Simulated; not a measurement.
Reaction (ligand exchange at a W–O bond): `C[O][W](=[O])(=[O])[Cl]` + NH₃ → `[NH2][W](=[O])(=[O])[Cl]` + CH₃OH

Isolated molecules relaxed with PBE0-D4/def2-TZVP; ΔE leaves out vibrations. CCSD(T)/CBS is the MP2 limit (def2-TZVPP, def2-QZVPP) plus CCSD(T) − MP2 in def2-TZVPP, frozen cores. This one scheme is used for every species. DFT in def2-TZVPP. def2 core potentials past Kr. For W outer-core shells are correlated without core-valence functions, which leaves a few kJ/mol of doubt a bond. One conformer a species, not always the lowest.

`C[O][W](=[O])(=[O])[Cl]`:

Z-matrix (Å, degrees):
```
C
O 1 1.407
H 1 1.092 2 110.0
H 1 1.092 2 109.9 3 121.0
H 1 1.091 2 108.2 3 -119.5
W 2 1.842 1 146.2 3 -59.1
O 6 1.701 2 109.3 1 -59.7
O 6 1.701 2 109.3 1 56.7
Cl 6 2.272 2 111.4 1 178.5
```

NH₃:

Z-matrix (Å, degrees):
```
N
H 1 1.013
H 1 1.013 2 107.1
H 1 1.013 2 107.1 3 -114.5
```

`[NH2][W](=[O])(=[O])[Cl]`:

Z-matrix (Å, degrees):
```
W
O 1 1.702
O 1 1.702 2 110.3
N 1 1.928 2 107.9 3 117.6
Cl 1 2.277 2 109.7 3 -121.1
H 4 1.010 1 123.4 2 -141.6
H 4 1.010 1 123.4 2 22.4
```

CH₃OH:

Cartesian coordinates in Å:
```
C -0.114 -0.162 0.296
O 0.767 0.135 -0.763
H 0.368 -0.925 0.909
H -1.072 -0.563 -0.057
H -0.312 0.710 0.932
H 0.362 0.804 -1.318
```

Is it downhill or uphill in electronic energy at CCSD(T)/CBS, and by how much? (Best estimate.)

The program gave: Uphill: ΔE = +7.7 kcal/mol.

What do these levels give: LDA (SPW92), r2SCANh-D4, BHLYP-D4, CAM-B3LYP-D4, ωB97M-V, PBE, BLYP, MP2/def2-SVP, CCSD(T)/def2-SVP, HF/def2-TZVPP, MP2/def2-TZVPP, CCSD/CBS(def2)? (An estimate is asked.)

The calculation gave: LDA (SPW92) 7.6, r2SCANh-D4 8.7, BHLYP-D4 8.7, CAM-B3LYP-D4 8.9, ωB97M-V 7.8, PBE 7.9, BLYP 9.1, MP2/def2-SVP 9.8, CCSD(T)/def2-SVP 9.3, HF/def2-TZVPP 8.6, MP2/def2-TZVPP 8.7, CCSD/CBS(def2) 7.3 kcal/mol.

Largest T1 diagnostic among the species: 0.022, so the coupled-cluster value is less sure than usual.

Leaving LDA and LC-ωPBE aside and taking each functional with its dispersion term where it has one, the values, not all of them listed here, spread over 2.2 kcal/mol, from HSE06-D4 to B97M-V. From r2SCAN to r2SCAN0 (25 % exact exchange), in def2-TZVPP and without D4, ΔE moves by −0.9 kcal/mol. At CCSD(T), def2-SVP lies +1.6 kcal/mol from the extrapolated value and def2-TZVPP +0.5 kcal/mol.

Wall-clock times of runs on species here (4 to 9 atoms): PBE0-D4/def2-TZVPP single point (4 runs), 0.46 to 3.9 s each on 2 to 4 threads; BHLYP-D4/def2-TZVPP single point (4 runs), 0.97 to 4.1 s each on 2 to 4 threads; r2SCANh-D4/def2-TZVPP single point (4 runs), 1.2 to 7 s each on 2 to 4 threads; wB97M-V/def2-TZVPP single point (4 runs), 1.9 to 15 s each on 2 to 4 threads; MP2/def2-QZVPP single point (2 runs), 11 to 18 s each on 4 threads; CCSD(T)/def2-QZVPP single point (2 runs), 10 to 87 s each on 2 threads. They ran on various AMD EPYC, Arm Neoverse and Intel Xeon processors (where recorded). Some hosts were shared, and the program was a development build.
